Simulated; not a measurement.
The numbers below are computed, except where a source is named.
Species: Lv. Configuration: [Rn] 5f14 6d10 7s1 7p4 6f1 (a chosen configuration; the ground configuration is not known). Level of theory: Dirac Kohn-Sham, LDA (Slater exchange, VWN5 correlation), spin-unpolarised, spherical densities, finite nucleus; open shells fill j = l - 1/2 first; Fermi nuclear charge, rms radius 6.12 fm (estimated from 0.836 A^(1/3) + 0.57 fm) (a radial shooting solver on a logarithmic mesh with Libxc functionals).

Normalised radial functions P(r) = r R(r) (large component), r in bohr:

```
   r/bohr * 6p3/2, o 7p1/2, + 7d5/2 (the largest magnitude, 1.15, reaches the edge; | marks zero, & curves that meet)
 0.000626                             &
0.0009117                             &
 0.001317                             &o
 0.001918                             &o
 0.002772                             +&
 0.004037                             +&
 0.005833                             + &
 0.008496                             + o*
  0.01227                             + o *
  0.01788                             + o   *
  0.02583                             +o    *
  0.03762                            o|+ *
  0.05436                          &  |+
  0.07917                     *    o  |+
   0.1144                         *   + o
   0.1666                            +|   o   *
   0.2407                            &|       *
   0.3506                  *    o     |+
   0.5065                  *          | &
   0.7377                            +|        o     *
    1.066                         +  o|                          *
     1.54              o            + |              *
    2.243            o                |  +*
    3.241                   o         *       +
     4.72                          o  *         +
    6.819                             &       +
    9.932                             &    +
    14.35                             & +
     20.9                             &
     30.2                             &
    43.98                             &
```

6p3/2: eigenvalue -88.936 eV, 4 radial nodes at r = 0.0464, 0.129, 0.284, 0.602 bohr, <r> = 1.11 bohr, 90 % of the charge inside 1.57 bohr. 7p1/2: eigenvalue -16.864 eV, 5 radial nodes at r = 0.0327, 0.101, 0.231, 0.482, 1.05 bohr, <r> = 2.25 bohr, 90 % of the charge inside 3.27 bohr. 7d5/2 (empty): eigenvalue -1.755 eV, 4 radial nodes at r = 0.116, 0.290, 0.661, 1.80 bohr, <r> = 6.12 bohr, 90 % of the charge inside 9.75 bohr.

The run behind this took 0.24 s (wall time) on one thread (processor not recorded).
